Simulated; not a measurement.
Problem. The californium ion Cf+, 97 electrons, occupied as [Rn] 5f10 7s1. Calculated with a radial shooting solver on a logarithmic mesh with Libxc functionals: Dirac Kohn-Sham, PBE, spin-unpolarised, spherical densities, finite nucleus; open shells are shared between the two j in proportion to 2j + 1; Fermi nuclear charge, rms radius 5.84 fm (estimated from 0.836 A^(1/3) + 0.57 fm).

Spin-orbit splittings of the eigenvalues, e(l+1/2) - e(l-1/2), with zeta = 2 splitting/(2l+1) and mean radii in bohr:

shell  occ.  splitting (eV)  zeta (eV)  <r> j=l-1/2  <r> j=l+1/2
2p        6               ?          ?      0.04100      0.05208
3p        6            1233      822.2       0.1250       0.1448
3d       10           240.6      96.25       0.1244       0.1301
4p        6           331.7      221.1       0.2858       0.3239
4d       10           59.54      23.81       0.3182       0.3293
4f       14           16.32      4.662       0.3131       0.3185
5p        6           84.23      56.15       0.6090       0.6896
5d       10           12.52      5.007       0.7581       0.7860
5f       10           1.619     0.4626        1.173        1.221
6p        6           12.91      8.608        1.460        1.735

Estimate the 2p splitting.

Solution. 5266 eV (zeta = 3511 eV).

Cost: the calculation behind this took 0.26 s on one thread (processor not recorded).
